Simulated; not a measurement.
The numbers below are computed, except where a source is named.
Question: The curium ion Cm+, [Rn] 5f7 7s2. Level of theory: non-relativistic Kohn-Sham, PBE, spin-polarised, spherical densities, point nucleus (a radial shooting solver on a logarithmic mesh with Libxc functionals). Every spin shell is full or empty, so the densities are truly spherical. Functionals are evaluated on that one density, not self-consistently. Rank these orbital-free kinetic functionals by their error against the exact value of the orbitals, and give that value: Thomas-Fermi, von Weizsacker, TF + vW, TF + vW/9, TF + vW/5, revAPBEK, Perdew 92, Thakkar, Pearson, LKT, PG1, DePristo-Kress, Ernzerhof.

Answer: Exact: 28391.5 hartree. From best to worst, with 100 (|E| - |E exact|)/|E exact| (equal figures are ties): revAPBEK +0.19, DePristo-Kress -0.19, Ernzerhof -0.45, Perdew 92 -0.63, TF + vW/9 -0.64, Pearson -0.77, Thakkar -0.81, TF + vW/5 +2.32, Thomas-Fermi -4.34, PG1 +11.57, LKT +14.87, TF + vW +28.96, von Weizsacker -66.71.

Cost: the calculation behind this took 0.31 s of wall time on one thread (processor not recorded).
